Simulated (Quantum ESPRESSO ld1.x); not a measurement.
The numbers below are computed, except where a source is named.
The mean radii <r> (bohr) of the occupied orbitals of an atom or ion are listed with their occupations. Code: ld1.x of Quantum ESPRESSO 7.5. Model: scalar-relativistic Kohn-Sham, LDA (Slater exchange, VWN5 correlation), spin-polarised, spherical densities, point nucleus.

| orbital | occ. | <r> |
|---|---|---|
| 1s up | 1 | 0.01299 |
| 1s down | 1 | 0.01299 |
| 2s up | 1 | 0.05450 |
| 2s down | 1 | 0.05450 |
| 2p up | 3 | 0.05127 |
| 2p down | 3 | 0.05127 |
| 3s up | 1 | 0.1392 |
| 3s down | 1 | 0.1392 |
| 3p up | 3 | 0.1435 |
| 3p down | 3 | 0.1435 |
| 3d up | 5 | 0.1302 |
| 3d down | 5 | 0.1302 |
| 4s up | 1 | 0.2790 |
| 4s down | 1 | 0.2791 |
| 4p up | 3 | 0.2934 |
| 4p down | 3 | 0.2935 |
| 4d up | 2 | 0.2907 |

Name the element and its charge. Open shells, if any, are filled with parallel spins first.

Answer. Z = 95, americium, charge +57: Am57+ in [Kr] 4d2. The 1s radius gives Z: for a bare nucleus <r> = (2 gamma + 1)/(2Z) with gamma = sqrt(1 - (Z/c)^2), 0.01285 bohr for Z = 95, and screening makes it slightly larger (0.01299 here). The occupations add up to 38, and the charge is Z minus that.

Cost: the run behind this took 0.85 s on one thread (processor not recorded).
